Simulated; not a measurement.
Species: the radium ion Ra67+. Configuration: [Ar] 3d3.

Method: scalar-relativistic Kohn-Sham, exchange-only LDA, spin-polarised, spherical densities, point nucleus; open shells are filled with parallel spins first (spin-orbit coupling, left out, can overturn this in heavy ions); computed with a radial shooting solver on a logarithmic mesh with Libxc functionals.

Energy parts (hartree):
| part | energy |
|---|---|
| total | -20063.3686 |
| kinetic | 23874.3247 |
| electron-nucleus | -45973.1089 |
| Hartree | 2263.6295 |
| exchange | -228.2139 |

Orbitals (lengths in bohr, moments of r in powers of bohr; <r^-3> diverges for s and p1/2; r(max) is where P^2 peaks; r(90%) holds 90 % of the orbital's charge):
\begin{tabular}{lrrrrrr}
orbital & occ. & eigenvalue (hartree) & <r> & <r^-3> & r(90%) & r(max) \\ \hline
1s up & 1 & -4018.522 & 0.01456 & - & 0.0268 & 0.008778 \\
1s down & 1 & -4018.499 & 0.01455 & - & 0.0268 & 0.008778 \\
2s up & 1 & -889.7541 & 0.06086 & - & 0.0948 & 0.05152 \\
2s down & 1 & -889.0228 & 0.06082 & - & 0.0947 & 0.05150 \\
2p up & 3 & -779.5190 & 0.05600 & 39890 & 0.0914 & 0.04350 \\
2p down & 3 & -778.8954 & 0.05596 & 39950 & 0.0913 & 0.04347 \\
3s up & 1 & -340.6888 & 0.1505 & - & 0.220 & 0.1417 \\
3s down & 1 & -339.8089 & 0.1506 & - & 0.220 & 0.1417 \\
3p up & 3 & -309.0381 & 0.1515 & 10820 & 0.225 & 0.1420 \\
3p down & 3 & -308.1742 & 0.1517 & 10780 & 0.225 & 0.1421 \\
3d up & 3 & -284.2114 & 0.1352 & 1278 & 0.206 & 0.1139 \\
3d down & 0 & -283.1430 & 0.1354 & 1276 & 0.207 & 0.1141 \\
\end{tabular}

The highest occupied level is 3d up at -7733.8 eV. The density falls to 0.001 e/bohr^3 at r = 0.50 bohr. Summed over all electrons, <r^2> = 0.3070 bohr^2, which gives a Langevin (diamagnetic) susceptibility term of -0.243 x 10^-6 cm^3/mol. For comparison, the ionisation energy in NIST's Atomic Spectra Database is 7890 eV (theoretical). In exact Kohn-Sham theory the highest level is minus the ionisation energy, but local and semilocal functionals leave it too shallow, through self-interaction and a potential that decays too fast; potentials with the right tail come closer. Spin moment in Bohr magnetons: 3.

Time and hardware: the calculation behind this took 0.14 s on one thread (processor not recorded).
